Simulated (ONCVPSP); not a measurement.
fermium ONCV: all-electron and pseudo phase curves

```json
{"Element": "fermium (Fm)", "Generator": "ONCVPSP 4.0.1", "Type": "optimised norm-conserving Vanderbilt (ONCV)", "Functional": "PBEsol", "Relativity": "scalar-relativistic", "Frozen core": "[Xe] 4f14 5d10 5f11", "Valence charge": "11", "Reference configuration": "6s2 6p6 6d1 7s1.75 7p0.25", "Partial waves": "6s+7s: rc 2.25 bohr, ncon 4, nbas 8, qcut 6.3 1/bohr, 2 projectors; 6p+7p: rc 2.55 bohr, ncon 4, nbas 8, qcut 5 1/bohr, 2 projectors; 6d: rc 3.05 bohr, ncon 3, nbas 8, qcut 5 1/bohr, 2 projectors, debl 3 Ha", "Local potential": "polynomial inside 1.60 bohr (lpopt 3, dvloc0 6 Ha)", "Core correction": "Teter function fitted to the true core (icmod 2), fcfact 0.15"}
```

The phase is arctan(r·R′/R) of the radial function R(r), unwrapped; energies in Ha, scanned from -4 to 5 Ha. A pole is an energy at which the radial function vanishes at the test radius. The pseudo phase is shifted by a multiple of π to meet the all-electron one at the reference energy, and phase errors are pseudo minus all-electron; the curves can meet again beyond the range given. Levels narrower than the energy grid can be missing from the lists of poles.

For each channel, where are the poles, and over which energies does the pseudopotential scatter like the atom?

| channel | radius (bohr) | reference energy (Ha) | poles, all-electron | poles, pseudo | unbroken range about the reference energy with phases within 0.05 rad | phase error 1 Ha above the reference energy (rad) |
| --- | --- | --- | --- | --- | --- | --- |
| s | 2.29 | -0.19 | -2.28, 2.88 | -2.28, 2.81 | below 4.4 | -0.001 |
| p | 2.58 | -0.05 | -0.88, 3.02 | -0.88, 2.85 | below 3.6 | -0.007 |
| d | 3.09 | -0.07 | 0.29, 2.87 | 0.29, 2.87 | below 4.3 | -0.006 |

Phases in the s channel:

```tsv
E (Ha)	all-electron	pseudo
-3.98	1.345	1.345
-3.50	1.308	1.308
-3.02	1.225	1.224
-2.54	0.038	0.038
-2.06	-1.709	-1.709
-1.58	-1.836	-1.836
-1.10	-1.954	-1.954
-0.62	-2.166	-2.166
-0.14	-2.735	-2.735
0.34	-3.812	-3.813
0.82	-4.312	-4.313
1.30	-4.499	-4.500
1.78	-4.594	-4.597
2.26	-4.655	-4.659
2.74	-4.701	-4.706
3.22	-4.740	-4.749
3.70	-4.779	-4.796
4.18	-4.825	-4.860
4.66	-4.890	-4.980
```

The ONCVPSP run behind this needed 8.2 s of wall time on one thread (processor not recorded).
